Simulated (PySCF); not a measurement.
## NMR data sheet: C6H9FOSi

- Formula: C6H9FOSi
- SMILES: C#C[C@@H]1COC[C@@H](F)[SiH2]1
- InChI: InChI=1S/C6H9FOSi/c1-2-5-3-8-4-6(7)9-5/h1,5-6H,3-4,9H2/t5-,6+/m1/s1
- Point group of the computed structure: C1
- Degrees of unsaturation: 3
- Carbon signals: 6
- Proton signals: 9

Mapped SMILES: `[CH:1]#[C:2][C@@H:3]1[CH2:4][O:5][CH2:6][C@@H:7]([F:8])[SiH2:9]1`. Hydrogens are named by the atom that carries them. Ha(C4), Ha(C6), Ha(Si9) are cis to C2 on the ring; Hb(C4), Hb(C6), Hb(Si9) are trans to C2 on the ring.

Calculated, not measured (PySCF): coordinates at the PBE0-D3(BJ)/def2-SVP level, shieldings: GIAO HF/pcSseg-1. No solvent, one computed conformer, relativity neglected.

Chemical shifts δ = σref − σ; TMS for $^{1}$H (31.69 ppm), $^{13}$C (190.85 ppm), $^{29}$Si (393.43 ppm); $^{19}$F (246.35 ppm) against CFCl3; $^{17}$O (333.31 ppm) against H2O, all at this level.

| carbon | δC, type | δH (multiplicity) | HMBC from (2–3 bonds) | span of the C tensor (ppm) |
| --- | --- | --- | --- | --- |
| C1 | 79.8, CH | 2.49 (d) | H(C3) | 214 |
| C2 | 83.1, C | – | Hb(Si9), Hb(C4), Ha(Si9), Ha(C4), H(C1), H(C3) | 303 |
| C3 | 6.7, CH | 1.90 (m) | Hb(Si9), Hb(C4), H(C7), Ha(Si9), Ha(C4), H(C1) | 43 |
| C4 | 64.5, CH2 | Ha(C4) 2.80 (m); Hb(C4) 4.07 (m) | Hb(C6), Hb(Si9), Ha(Si9), Ha(C6), H(C3) | 70 |
| C6 | 65.6, CH2 | Hb(C6) 4.25 (m); Ha(C6) 2.74 (m) | Hb(Si9), Hb(C4), H(C7), Ha(Si9), Ha(C4) | 50 |
| C7 | 74.8, CH | 3.77 (m) | Hb(C6), Hb(Si9), Ha(Si9), Ha(C6), H(C3) | 85 |

Other nuclei:
| atoms | nucleus | environment | δ (ppm) | σ (ppm) |
| --- | --- | --- | --- | --- |
| Hb(Si9) | $^{1}$H | hydrogen on a silicon bonded to 2 C, in a 6-membered ring | 4.17 | 27.52 |
| Ha(Si9) | $^{1}$H | hydrogen on a silicon bonded to 2 C, in a 6-membered ring | 3.75 | 27.94 |
| F8 | $^{19}$F | fluorine on an sp3 carbon | -211.1 | 457.5 |
| Si9 | $^{29}$Si | silicon bonded to 2 C, 2 H, in a 6-membered ring | -31.8 | 425.2 |
| O5 | $^{17}$O | ether oxygen | 8.8 | 324.5 |

1. Carbon types of the structure: 1 × C, 3 × CH, 2 × CH2, leaving 2 H on heteroatoms.
2. δC 83.1: alkyne carbon; the triple bond shields along its axis, which puts it between sp3 and sp2 carbons.
3. δC 79.8: terminal alkyne carbon; the triple bond shields along its axis, which puts it between sp3 and sp2 carbons.
4. δC 74.8: sp3 CH bonded to F and Si; the inductive effect lowers its shielding.
5. δC 65.6, 64.5: sp3 CH2 bonded to O; pulled downfield by the heteroatom.
6. δH 3.77: hydrogen on an sp3 CH bonded to F and Si; its carbon carries F, an electronegative neighbour.

Splittings by $^{19}$F in the carbon and heteronuclear signals aren't shown, as no couplings were computed. Shifts are as computed. Against solution values, carbons near 30 ppm lie about -0 ppm off and those near 130 ppm about +7 ppm. Of 1309 compounds with measured shifts, 239 miss one by over three times the rms of a fit or turn the order of signals round; such compounds aren't used in these exercises. Unscaled 19F shifts against computed CFCl3 carry errors that often reach 10 to 50 ppm. Experimental scales use liquid or dissolved standards, which lie at an offset from isolated H2O (liquid H2O: subtract about 36 ppm). No couplings were computed; multiplicities are counted from neighbouring protons, with m where these are inequivalent, close in shift, in a saturated or five-membered ring or joined by F or P, and br s for small geminal =CH2 splittings.

Timing: the HF/pcSseg-1 NMR shielding run behind this (18 atoms in its input) took 35 s of wall time on one thread of Arm Neoverse N1, with a peak memory of 0.93 GiB. The host was shared with other jobs, which can slow a run.
